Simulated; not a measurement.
Isolated molecules relaxed with PBE0-D4/def2-TZVP; ΔE leaves out vibrations. CCSD(T)/CBS adds triple-zeta CCSD(T) − MP2 to the extrapolated MP2 energy (def2 sets, frozen cores). DFT in def2-TZVPP. Each species was taken in one conformer, which may not be the lowest.

Reaction (formal exchange of groups at the Si–F bond): `N[Si](N)(F)F` + `C=NC(C)O` → `C=N[Si](N)(N)F` + `CC(O)F`

`N[Si](N)(F)F`:

Z-matrix (Å, degrees):
```
Si
N 1 1.684
F 1 1.591 2 116.6
N 1 1.684 2 110.3 3 119.5
F 1 1.591 2 104.9 3 -114.2
H 2 1.005 1 121.6 3 -69.2
H 2 1.006 1 121.5 3 85.8
H 4 1.005 1 121.6 2 50.3
H 4 1.006 1 121.5 2 -154.7
```

`C=NC(C)O`:

```xyz
12

C    -0.668   -0.908   -1.622
N    -0.832   -0.548   -0.429
C     0.340   -0.214    0.353
C     0.339    1.275    0.636
O     0.325   -0.976    1.531
H    -1.536   -1.157   -2.231
H     0.320   -0.989   -2.095
H     1.267   -0.500   -0.166
H    -0.596    1.562    1.124
H     1.174    1.520    1.295
H     0.434    1.849   -0.288
H    -0.566   -0.914    1.892
```

`C=N[Si](N)(N)F`:

Cartesian coordinates in Å:
```
C -0.412 2.168 -0.425
N 0.356 1.236 -0.075
Si -0.109 -0.431 0.062
N 0.336 -0.882 1.626
N 0.588 -1.489 -1.063
F -1.682 -0.538 -0.252
H -1.476 2.032 -0.669
H -0.035 3.196 -0.504
H 0.198 -1.813 1.979
H 0.472 -0.202 2.353
H 0.185 -1.612 -1.976
H 1.579 -1.663 -1.057
```

`CC(O)F`:

Z-matrix (Å, degrees):
```
C
C 1 1.500
H 1 1.091 2 109.3
H 1 1.091 2 110.0 3 119.6
H 1 1.090 2 110.0 3 -120.1
O 2 1.377 1 109.2 3 -56.3
F 2 1.391 1 109.1 3 63.2
H 2 1.098 1 112.4 3 179.2
H 6 0.962 2 108.9 1 -174.9
```

CCSD(T)/CBS gives +29.0 kcal/mol.

Question: Another level gave +28.7 kcal/mol. Which?
A. CCSD/def2-TZVPP
B. MP2/def2-TZVPP
C. PBE/def2-TZVPP
D. r2SCAN-D4/def2-TZVPP

Answer: A. CCSD/def2-TZVPP 28.7, r2SCAN-D4 26.9, PBE 25.8, MP2/def2-TZVPP 30.0 kcal/mol.

Largest T1 diagnostic among the species: 0.012.

In def2-TZVPP, CCSD(T) changes the Hartree–Fock value by +2.0 kcal/mol (the triples alone add +0.0 kcal/mol) and MP2 changes it by +3.3 kcal/mol. From PBE to PBE0 (25 % exact exchange), in def2-TZVPP and without D4, ΔE moves by +0.8 kcal/mol.

CCSD(T)/CBS has its own doubt, a few kJ/mol and more with outer-core shells, so smaller differences from it don't rank the levels.

Wall-clock times of runs on species here (9 to 12 atoms): PBE0-D4/def2-TZVPP single point (4 runs), 2 to 12 s each; r2SCAN-D4/def2-TZVPP single point (4 runs), 3.5 to 16 s each; PBE0-D4/def2-TZVP relaxation (4 runs), 21 s to 1.8 min each; CCSD(T)/def2-TZVPP single point (4 runs), 2.4 to 5 min each; PBE0-D4/def2-TZVP vibrational analysis (2 runs), 3.9 to 6.4 min each. They ran on 2 to 4 threads of various AMD EPYC, Arm Neoverse and Intel Xeon processors. The hosts were shared, and the program was a development build.
